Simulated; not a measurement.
Sc III, configuration [Ar] 4f1 (not the ground configuration).

Method: scalar-relativistic Kohn-Sham, r2SCAN, spin-polarised, spherical densities, finite nucleus; open shells are filled with parallel spins first; meta-GGA in the generalised Kohn-Sham scheme; Fermi nuclear charge, rms radius 3.5459 fm; computed with a radial shooting solver on a logarithmic mesh with Libxc functionals.

Energy parts (hartree):
| part | energy |
|---|---|
| total | -762.91834 |
| kinetic | 768.80593 |
| electron-nucleus | -1794.05643 |
| Hartree | 300.69750 |
| exchange-correlation | -38.36534 |

Orbitals (lengths in bohr, moments of r in powers of bohr; <r^-3> diverges for s and p1/2; r(max) is where P^2 peaks):
orbital,occ.,eigenvalue (hartree),<r^-3>,<r>,r(max)
1s down,1,-163.3019,-,0.07306,0.04781
1s up,1,-163.3019,-,0.07306,0.04781
2s down,1,-18.71759,-,0.3424,0.2832
2s up,1,-18.71758,-,0.3424,0.2832
2p down,3,-15.46442,223.8,0.3073,0.2325
2p up,3,-15.46439,223.8,0.3073,0.2325
3s down,1,-3.05506,-,1.057,0.9200
3s up,1,-3.05483,-,1.057,0.9200
3p up,3,-2.21608,25.90,1.130,0.9576
3p down,3,-2.21587,25.92,1.129,0.9575
3d up,0,-0.97492,2.017,1.367,1.015
3d down,0,-0.96825,2.063,1.342,1.011
4s up,0,-0.71604,-,2.964,2.652
4p up,0,-0.55289,2.871,3.476,3.055
4f up,1,-0.22521,0.01093,5.962,5.343

The highest occupied level is 4f up at -6.128 eV. The configuration is held as typed, so some empty levels lie below it. The electron density at the nucleus is 7287 e/bohr^3 (large components only).

Timing: the calculation behind this took 0.32 s (wall time) on one thread (processor not recorded).
